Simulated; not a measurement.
The gradient vanishes at this geometry of CH10Si4 ([SiH3]C1[SiH2][SiH2][SiH2]1, point group Cs), reached from a start meant as the isomer [SiH3][Si@@H]1C[SiH2][SiH2]1 but with the positions of one Si and the C exchanged.

```xyz
15

Si     1.9852    -0.4157    -0.4692
Si    -0.7510    -1.1191     0.9049
C      0.6555     0.1678     0.7262
Si    -2.0172     0.0000    -0.7430
Si    -0.4078     1.5710    -0.0266
H      2.6963    -1.6227     0.0590
H      1.3518    -0.7831    -1.7771
H      2.9926     0.6616    -0.7261
H      1.1388     0.4359     1.6787
H     -1.3992    -1.0044     2.2524
H     -0.3193    -2.5441     0.7190
H     -3.4702     0.2663    -0.5098
H     -1.8143    -0.5086    -2.1361
H      0.3171     2.4443    -1.0083
H     -0.9586     2.4506     1.0559
```
Charge 0, spin multiplicity 1.

Task: Is this stationary point a minimum or a saddle point for PBE/def2-TZVP, restricted? Give the evidence from the Hessian.

Result: Minimum. Vibrational wavenumbers (cm⁻¹): 59, 111, 146, 151, 260, 305, 362, 390, 436, 481, 508, 542, 557, 599, 600, 630, 688, 692, 740, 790, 811, 883, 891, 894, 905, 916, 923, 945, 987, 2124, 2129, 2141, 2142, 2147, 2153, 2155, 2158, 2170, 3008. Another start of this set ends 41.73 kJ/mol lower at this level (C[SiH]1[SiH2][SiH2][SiH2]1; Cs).
